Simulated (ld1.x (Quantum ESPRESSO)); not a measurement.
# radium (Ra): one change to a TM potential, before and after

* Element: Ra (Z = 88)
* Generator: ld1.x (Quantum ESPRESSO) 7.5
* Type: norm-conserving Troullier–Martins (Kleinman–Bylander form)
* Functional: PBEsol
* Relativity: scalar-relativistic
* Frozen core: [Xe] 4f14 5d10 6s2
* Valence charge: 8
* Reference configuration: 6p6 6d0.5 7s1.5 7p0
* Partial waves: 6p (bound): rc 2.30 bohr; 6d (bound): rc 4.20 bohr; 7s (bound): rc 3.85 bohr
* Local potential: the s channel
* Core correction: Bessel-smoothed model core, default radius (core density twice the valence density)

Change: local potential all-electron potential smoothed inside 3.55 bohr (lloc = -1).

Cutoffs: the cutoffs (Ry, on a coarse ladder) from which the occupation-weighted sum of valence levels, in a spherical-Bessel basis at the reference potential, stays within 10 and 1 mRy of its value at 400 Ry; they do not see the model core or the augmentation charge, which bear on the density cutoff. Errors are all-electron minus pseudo energies relative to the spin-unpolarised reference configuration.

Question: How do hardness, ghosts and transferability respond?

Answer: The potential gets softer (30 Ry and 40 Ry → 25 Ry and 40 Ry); a bound ghost appears in s, which as a rule spoils a file; of the 7 tests that both files solve, the error grows in 1 and shrinks in 4 by more than 15 % and 0.3 meV (median size 3.5 → 2.2 meV). In the separable form a ghost depends on how the local part lies against the semilocal potential of the channel, so the choice of the local part can create or remove one.

| quantity | base | changed |
| --- | --- | --- |
| cutoff, loose | 30 Ry | 25 Ry |
| cutoff, tight | 40 Ry | 40 Ry |
| bound ghosts | none | s |
| error for 6p6 6d0 7s2 7p0, meV [ΔE -0.99 eV] | -1.0 | -0.8 |
| error for 6p6 6d0 7s1 7p0, meV [ΔE 4.48 eV] | +2.3 | -1.8 |
| error for 6p6 6d0 7s0 7p0, meV [ΔE 14.55 eV] | -10 | -2.2 |
| error for 6p6 6d0 7s1 7p1, meV [ΔE 1.38 eV] | -202 | +18 |
| error for 6p6 6d1 7s1 7p0, meV [ΔE 1.00 eV] | -3.5 | -3.2 |
| error for 6p6 6d0 7s1.5 7p0, meV [ΔE 1.19 eV] | +0.3 | -1.2 |
| error for 6p6 6d0 7s0 7p1, meV [ΔE 7.54 eV] | -365 | +33 |
| s: phases at 4.56 bohr within 0.05 rad from the reference energy up to (Ry; the scan ends near 5) | n/a | n/a |
| p: phases at 4.56 bohr within 0.05 rad from the reference energy up to (Ry; the scan ends near 5) | -0.3 | 0.1 |
| d: phases at 4.56 bohr within 0.05 rad from the reference energy up to (Ry; the scan ends near 5) | 0.8 | 0.9 |

 A true bound ghost makes a file unfit for plane-wave use even where its test errors are small: the radial tests pick states by their node count and pass the ghost by.

Cost: two timed runs behind this took 1.7 s of wall time each, on one thread (processor not recorded).
